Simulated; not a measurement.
What each rung costs, and what it gives

Saddle point of CH$_{7}$BF$_{2}$Si, closed shell (CH₃BF₂ ([CH3][B]([F])[F]) + SiH₄ → BSiH₃F₂ ([F][B]([F])[SiH3]) + CH₄; bonds formed: B1–Si6, C2–H5; bonds broken: B1–C2, H5–Si6), PBE0-D4/def2-TZVP structure:

```
12
angstrom
B -0.5038 -0.2728 -0.5407
C 0.8238 0.6681 -1.2676
F -0.3871 -1.5479 -1.0012
F -1.6582 0.3996 -0.7991
H 0.4581 0.2922 0.0658
Si -0.4030 -0.4351 1.6674
H 0.3975 0.5008 -2.2603
H 1.8198 0.2280 -1.2247
H 0.8441 1.7381 -1.0618
H 0.7825 -1.1658 2.1890
H -1.6264 -1.2585 1.8372
H -0.5471 0.8532 2.3959
```

Barriers are electronic and count from the start structure reached by relaxing down the imaginary mode.

Basis: as named in each row; cores frozen in the correlated methods. B3LYP uses VWN-RPA correlation. Extrapolation: Hartree–Fock as exp(−7.88 √X), correlation as X^−2.97.

Times are rough, for one single point on 8 threads of a shared host (AMD EPYC 7R43).

The estimate by CCSD(T) at an estimated basis limit (MP2 extrapolated from triple and quadruple zeta, plus CCSD(T) − MP2 in triple zeta) is 2.490 eV.

```csv
method,basis,time (s),barrier (eV),method less estimate
HF,STO-3G,under 1,4.796,2.306
PBE-D4,STO-3G,under 1,3.404,0.914
SPW92,def2-SVP,under 1,1.512,-0.978
B3LYP-D4,6-31G,under 1,2.401,-0.089
PBE-D4,def2-SVP,under 1,1.870,-0.620
PBE0-D4,def2-SVP,under 1,2.095,-0.395
SPW92,def2-TZVPP,1,1.601,-0.888
PBE-D4,def2-TZVPP,1,1.945,-0.545
BLYP-D4,def2-TZVPP,1,2.274,-0.215
B3LYP-D4,def2-TZVPP,2,2.425,-0.065
wB97M-V,def2-SVP,2,2.368,-0.122
PBE0-D4,def2-TZVPP,2,2.167,-0.323
BHLYP-D4,def2-TZVPP,2,2.704,0.215
r2SCAN-D4,def2-TZVPP,2,2.150,-0.339
CAM-B3LYP-D4,def2-TZVPP,2,2.519,0.030
r2SCAN0-D4,def2-TZVPP,3,2.309,-0.181
CCSD(T),def2-SVP,4,2.611,0.121
RPA on PBE,def2-TZVPP,4,2.513,0.023
B2PLYP,def2-TZVPP,4,2.523,0.034
PBE-QIDH,def2-TZVPP,4,2.386,-0.104
wB97X-V,def2-TZVPP,4,2.468,-0.022
wB97M-V,def2-TZVPP,4,2.462,-0.028
B97M-V,def2-TZVPP,5,2.317,-0.173
MP2,def2-QZVPP,15,2.451,-0.039
CCSD(T),def2-TZVPP,99,2.521,0.031
```

All methods are single points on the PBE0-D4 structures.

T1 diagnostic: at most 0.013.

Labels in which every atom is bracketed show which atoms are joined, not bond orders.
